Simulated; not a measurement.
Reactions of C2H6OSiTe, SMILES `CC(=O)[Te][SiH3]`.

Computed with an electronic-structure code on PBE0-D4/def2-TZVP structures; ΔE is electronic, products minus reactants. CBS: MP2 limit from def2 TZ/QZ plus the TZ coupled-cluster correction, frozen cores. This one scheme is used for every species, atoms too. No spin–orbit coupling; open shells (•) take unrestricted orbitals. Spin–orbit coupling would lower the free atoms: a little for C, O, Si; strongly for Te. Elements past krypton have def2 core potentials. Bonds to I, Te are less sure, by a few kJ/mol each and by 10 to 20 or more in all where they break to atoms, as the def2 sets lack core-valence functions. One conformer a species, not always the lowest.

Task: Order these by ΔE at CCSD(T)/CBS, lowest first. (Best estimate.)
A. `CC(=O)[Te][SiH3]` → `C[C]=O`• + `[SiH3][Te]`•
B. `CC(=O)[Te][SiH3]` + `C1=CN1` → `CN1C=C1` + `O=C[Te][SiH3]`
C. `CC(=O)[Te][SiH3]` + `OBO` → `OB(O)[Te][SiH3]` + `CC=O`
D. `CC(=O)[Te][SiH3]` + `[CH3][AlH][I]` → `[CH3][AlH][Te][SiH3]` + `CC(=O)I`
E. `CC(=O)[Te][SiH3]` + `BO` → `BOC(C)=O` + `[SiH3][TeH]`
F. `CC(=O)[Te][SiH3]` → 2 C• + 6 H• + O• + Si• + Te•
G. `CC(=O)[Te][SiH3]` + H₂ → `CC=O` + `[SiH3][TeH]`

Result: C (-40.4 kJ/mol), G (-20.5 kJ/mol), E (+2.2 kJ/mol), D (+30.2 kJ/mol), B (+52.1 kJ/mol), A (+237.7 kJ/mol), F (+3904.3 kJ/mol).

Largest T1 diagnostic: 0.019, for `C[C]=O`•.

Wall times of runs on species here (2 to 11 atoms): PBE0-D4/def2-TZVP relaxation (16 runs), 0.15 to 55 s each; PBE0-D4/def2-TZVP vibrational analysis (12 runs), 0.15 s to 2.5 min each. They ran on 2 to 4 threads of various AMD EPYC and Arm Neoverse processors (where recorded). Some hosts were shared with other jobs. The program was a development build.
